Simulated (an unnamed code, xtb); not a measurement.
## C2H2F3Ga: which of two isomers lies lower

We compare a, `F/C=[CH]\[Ga]([F])[F]`, a singlet, with b, `F/C=[CH]/[Ga]([F])[F]`, a singlet. Both are isolated molecules in the gas phase, relaxed with PBE0-D3(BJ)/def2-SVP; the shapes shown needn't be the lowest conformers.

a (Å):

```yaml
atoms:
  - { symbol: C, position_ang: [-2.2498, -0.6512, -2.2525] }
  - { symbol: C, position_ang: [-3.2136, -1.2635, -1.5659] }
  - { symbol: F, position_ang: [-3.0201, -1.7913, -0.3687] }
  - { symbol: F, position_ang: [0.7527, 0.3620, -2.5644] }
  - { symbol: F, position_ang: [0.1771, -1.0065, -0.0826] }
  - { symbol: Ga, position_ang: [-0.4581, -0.4506, -1.6053] }
  - { symbol: H, position_ang: [-2.5176, -0.2506, -3.2332] }
  - { symbol: H, position_ang: [-4.2478, -1.3958, -1.9057] }
```

b (Å):

```xyz
8

C    -2.6373    1.6680   -0.7663
C    -2.0637    0.4988   -0.4710
F    -3.8623    1.9820   -0.3845
F     0.5315    1.4275   -2.0192
F     0.6679   -1.2407   -0.8418
Ga   -0.2880    0.1924   -1.0938
H    -2.1672    2.4738   -1.3424
H    -2.6253   -0.2368    0.1119
```

Q: Which of the two would you expect CCSD(T)/def2-SVP + ΔMP2/def2-TZVPP electronic energies to favour?

A: Too close to call at this level: CCSD(T)/def2-SVP + ΔMP2/def2-TZVPP gives E(b) − E(a) = −0.56 kcal/mol.

The same difference at several levels:

| level | geometry | E(b) − E(a) (kcal/mol) | departure from the last row (kcal/mol) | job, with rough time for the two |
| --- | --- | --- | --- | --- |
| PBE0-D3(BJ)/def2-SVP | PBE0-D3(BJ)/def2-SVP | −0.21 | +0.36 | optimisation, 89 s |
| HF/def2-SVP | PBE0-D3(BJ)/def2-SVP | −0.03 | +0.53 | part of the CCSD(T) run |
| MP2/def2-SVP | PBE0-D3(BJ)/def2-SVP | −0.13 | +0.44 | part of the CCSD(T) run |
| CCSD(T)/def2-SVP | PBE0-D3(BJ)/def2-SVP | +0.01 | +0.57 | single point |
| CCSD(T)/def2-SVP + ΔMP2/def2-TZVPP | PBE0-D3(BJ)/def2-SVP | −0.56 |  | single point, 48 s |

As drawn, both hold the same kinds of bond in the same numbers.

The largest departure from CCSD(T)/def2-SVP + ΔMP2/def2-TZVPP is that of CCSD(T)/def2-SVP, 0.57 kcal/mol. Levels run at GFN2-xTB geometries aren't shown. The last row adds to CCSD(T) the change of the MP2 difference between the two basis sets, here −0.57 kcal/mol.

With harmonic frequencies from PBE0-D3(BJ)/def2-SVP (ideal gas, rigid rotor, one conformer each, 298.15 K, 1 atm): on the last row, ΔE + ΔZPE = −0.60 kcal/mol. A mode under 50 cm⁻¹ makes harmonic enthalpies and free energies unreliable, so none is given.

The correlated steps freeze 14 core orbitals; the filled d shell of Ga is correlated, in a basis made for valence electrons. Programs: unnamed code; the last row on 2 threads of Intel(R) Xeon(R) Platinum 8259CL CPU @ 2.50GHz (Skylake/Cascade Lake) on a shared host.

Timing: on 2 threads of Intel Xeon Platinum 8259CL (Skylake/Cascade Lake). The machines were shared, and the unnamed code was a development build.
